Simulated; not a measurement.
```yaml
crystal:
  periodic: [false, false, false]
  atoms:
    - {symbol: Mg, position_ang: [-2.447784, -3.014693, 0.051271]}
    - {symbol: Mg, position_ang: [0.887343, -3.900064, 0.015138]}
    - {symbol: Mg, position_ang: [3.538504, 1.625374, -0.054284]}
    - {symbol: Mg, position_ang: [-2.487790, 3.181768, 0.007885]}
    - {symbol: Mg, position_ang: [3.591690, -1.815894, -0.032078]}
    - {symbol: Mg, position_ang: [-3.959227, 0.089464, 0.048999]}
    - {symbol: Mg, position_ang: [0.877297, 3.833639, -0.036527]}
    - {symbol: O, position_ang: [-3.706416, -1.707298, 0.059885]}
    - {symbol: O, position_ang: [-3.767131, 1.894456, 0.032497]}
    - {symbol: O, position_ang: [2.616310, -3.346832, -0.009662]}
    - {symbol: O, position_ang: [4.141326, -0.086633, -0.051575]}
    - {symbol: O, position_ang: [2.559057, 3.152868, -0.051518]}
    - {symbol: O, position_ang: [-0.919088, 4.094306, -0.017283]}
    - {symbol: O, position_ang: [-0.924092, -4.000474, 0.037243]}
basis:
  gaussian: {orbitals: ANO-RCC-VTZP, final_grid: {core_spheres: 1, valence_spheres: 1, degree: 1}}
total_charge: -1
magnetization: {spin_polarized: true, initial_magnetization: 1}
hamiltonian: {xc: {name: wB97M-V}}
scf: {omitted_lower_state_checks: [starts]}
output: {forces: true}
```

```sh
$ dft run in.yaml --threads 4 --pin off --events-out ev --progress --plain --max-ram 6963MiB
```

(1) Does this run fit into the memory that it is given?

Results:

(1) No. It has 448 basis functions, and the program plans for 12 GiB where 7 GiB are given.

Cost: the run behind this (14 atoms in its input) lasted 43 s of wall time on 4 threads of Arm Neoverse V2. The host was shared with other jobs. The program was a development build.
